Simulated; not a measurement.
Values are calculated unless marked as measured or tabulated.
Minus the highest occupied eigenvalue as an estimate of the ionisation energy, Sr to Sr19+. The LB94 potential has the -1/r tail that LDA and GGA lack but no energy functional. Level of theory: scalar-relativistic Kohn-Sham, LB94 model potential, spin-polarised, spherical densities, finite nucleus; open shells are filled with parallel spins first (spin-orbit coupling, left out, can overturn this in heavy ions); Fermi nuclear charge, rms radius 4.224 fm (a radial shooting solver on a logarithmic mesh with Libxc functionals).

| species | configuration | HOMO | -e(HOMO) (eV) | <r> (bohr) | IE, NIST (eV) | kind |
|---|---|---|---|---|---|---|
| Sr | [Kr] 5s2 | 5s | 6.293 | 4.01 | 5.695 | exp. |
| Sr+ | [Kr] 5s1 | 5s up | 12.114 | 3.65 | 11.030 | exp. |
| Sr2+ | [Kr] | 4p | 43.236 | 1.54 | 42.884 | exp. |
| Sr3+ | [Ar] 3d10 4s2 4p5 | 4p down | 57.188 | 1.48 | 56.280 | semi-emp. |
| Sr4+ | [Ar] 3d10 4s2 4p4 | 4p down | 72.057 | 1.43 | 71 | semi-emp. |
| Sr5+ | [Ar] 3d10 4s2 4p3 | 4p up | 88.859 | 1.40 | 88 | theory |
| Sr6+ | [Ar] 3d10 4s2 4p2 | 4p up | 105.16 | 1.35 | 104 | theory |
| Sr7+ | [Ar] 3d10 4s2 4p1 | 4p up | 122.20 | 1.31 | 121.2 | semi-emp. |
| Sr8+ | [Ar] 3d10 4s2 | 4s | 162.67 | 1.18 | 158.3 | semi-emp. |
| Sr9+ | [Ar] 3d10 4s1 | 4s up | 182.70 | 1.16 | 177.3 | exp. |
| Sr10+ | [Ar] 3d10 | 3d | 321.36 | 0.486 | 324.1 | exp. |
| Sr11+ | [Ar] 3d9 | 3d down | 363.32 | 0.474 | 362 | theory |
| Sr12+ | [Ar] 3d8 | 3d down | 406.92 | 0.463 | 408 | theory |
| Sr13+ | [Ar] 3d7 | 3d down | 452.08 | 0.452 | 454 | theory |
| Sr14+ | [Ar] 3d6 | 3d down | 498.75 | 0.442 | 499 | theory |
| Sr15+ | [Ar] 3d5 | 3d up | 557.14 | 0.431 | 562 | theory |
| Sr16+ | [Ar] 3d4 | 3d up | 607.88 | 0.422 | 612 | theory |
| Sr17+ | [Ar] 3d3 | 3d up | 660.11 | 0.413 | 665 | theory |
| Sr18+ | [Ar] 3d2 | 3d up | 713.77 | 0.405 | 722 | theory |
| Sr19+ | [Ar] 3d1 | 3d up | 768.80 | 0.397 | 774 | theory |

Reference values: NIST Atomic Spectra Database (exp. = measured, semi-emp. = semi-empirical, theory = theoretical value adopted there). Open shells are spherical and high-spin; term and fine-structure splittings are not resolved.

Timing: 20 timed runs behind this needed 0.14 to 5.4 s of wall time each (median 0.19 s), on one thread (processor not recorded).
